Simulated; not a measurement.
Species: SrF, charge 0, doublet. SrF (SMILES [F][Sr], doublet).
B3LYP-D3(BJ)/def2-TZVP minimum from the program:
```xyz
2

Sr     0.0000     0.0000    -0.4018
F      0.0000     0.0000     1.6964
```
Charge 0, spin multiplicity 2.

Total energies in def2-QZVPP, 9 correlated electrons, 5 frozen orbitals. Open shells are spin-unrestricted; no spin-orbit coupling. Correlated methods leave the cores frozen (noble-gas shells, and filled d and f shells in the p block). Past Kr the def2 sets carry scalar-relativistic core potentials. The spin of FSr ([F][Sr], doublet) was assumed, and the state is the lowest solution found for it.

```json
[
 {"method": "HF", "program": "unnamed code", "energy (Eh)": "-129.91519", "minus CCSDT(Q) (mEh)": "309.66"},
 {"method": "MP2", "program": "unnamed code", "energy (Eh)": "-130.22032", "minus CCSDT(Q) (mEh)": "4.54"},
 {"method": "CCSD", "program": "unnamed code", "energy (Eh)": "-130.21492", "minus CCSDT(Q) (mEh)": "9.94"},
 {"method": "CCSD(T)", "program": "unnamed code", "energy (Eh)": "-130.22460", "minus CCSDT(Q) (mEh)": "0.26"},
 {"method": "CCSDT(Q)", "program": "unnamed code", "energy (Eh)": "-130.22486", "minus CCSDT(Q) (mEh)": "0.00"}
]
```

Rough core times of the program's runs on a shared machine: CCSD(T) 20 s, CCSDT(Q) 20 min.
